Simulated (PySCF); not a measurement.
BBrH2O, SMILES BrBO. Heavy atoms are numbered as in [BH:1]([Br:3])[OH:4]. Hydrogens are named by the atom that carries them.

Coordinates come from a B3LYP-D3(BJ)/def2-TZVP optimisation. The values are those of a single conformer.

Computed with CAM-B3LYP/def2-TZVPD in PySCF.

Mulliken values depend strongly on the basis, most of all with diffuse functions as here. Atomic charges (e), one atom of each kind:

```tsv
atom	IAO	Mulliken	meta-Löwdin
B1 (BH)	0.21	0.33	0.22
H on B1	0.01	-0.03	0.02
Br3	-0.10	-0.23	-0.13
O4 (OH)	-0.51	-0.38	-0.47
H on O4	0.38	0.31	0.36
```
